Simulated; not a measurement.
The numbers below are computed, except where a source is named.
Task: Species: Pa II. Configuration: [Xe] 4f14 5d10 5f3 6s1 6p6 7s2 (not the ground configuration). Level of theory: Dirac Kohn-Sham, PBE, spin-unpolarised, spherical densities, point nucleus; open shells are shared between the two j in proportion to 2j + 1 (a radial shooting solver on a logarithmic mesh with Libxc functionals). Some entries of the table are withheld. Estimate them.

| orbital | occ. | eigenvalue (eV) | <r> (bohr) |
|---|---|---|---|
| 1s1/2 | 2 | -112801.7 | 0.01386 |
| 2s1/2 | 2 | -20983.83 | 0.05744 |
| 2p1/2 | 2 | -20221.68 | 0.04660 |
| 2p3/2 | 4 | -16593.98 | 0.05670 |
| 3s1/2 | 2 | -5280.974 | 0.1495 |
| 3p1/2 | 2 | -4935.888 | 0.1406 |
| 3p3/2 | 4 | -4102.434 | 0.1588 |
| 3d3/2 | 4 | -3556.079 | 0.1370 |
| 3d5/2 | 6 | -3386.105 | 0.1424 |
| 4s1/2 | 2 | -1340.388 | 0.3256 |
| 4p1/2 | 2 | -1185.659 | 0.3242 |
| 4p3/2 | 4 | -969.6367 | 0.3605 |
| 4d3/2 | 4 | (1) | 0.3579 |
| 4d5/2 | 6 | (2) | 0.3688 |
| 4f5/2 | 6 | -359.8552 | 0.3597 |
| 4f7/2 | 8 | -349.5912 | 0.3651 |
| 5s1/2 | 2 | -300.1578 | 0.6828 |
| 5p1/2 | 2 | -240.8103 | 0.7120 |
| 5p3/2 | 4 | -190.6317 | 0.7914 |
| 5d3/2 | 4 | -104.1118 | 0.8926 |
| 5d5/2 | 6 | -96.7325 | 0.9212 |
| 6s1/2 | 1 | -52.8529 | 1.511 |
| 6p1/2 | 2 | -35.8910 | 1.691 |
| 6p3/2 | 4 | -27.6506 | 1.919 |
| 5f5/2 | 1.28571 | -9.8667 | 1.541 |
| 7s1/2 | 2 | -9.8052 | 3.746 |
| 5f7/2 | 1.71429 | -9.1559 | 1.589 |
| 6d3/2 | 0 | -9.1348 | 2.849 |
| 6d5/2 | 0 | -8.5365 | 2.975 |
| 7p1/2 | 0 | -6.4641 | (3) |
| 7p3/2 | 0 | -5.4748 | (4) |

Result: 
(1) 4d3/2 eigenvalue (eV): -723.2148
(2) 4d5/2 eigenvalue (eV): -683.3907
(3) 7p1/2 <r> (bohr): 4.530
(4) 7p3/2 <r> (bohr): 5.071

Run time: the run behind this took 0.24 s of wall time on one thread (processor not recorded).
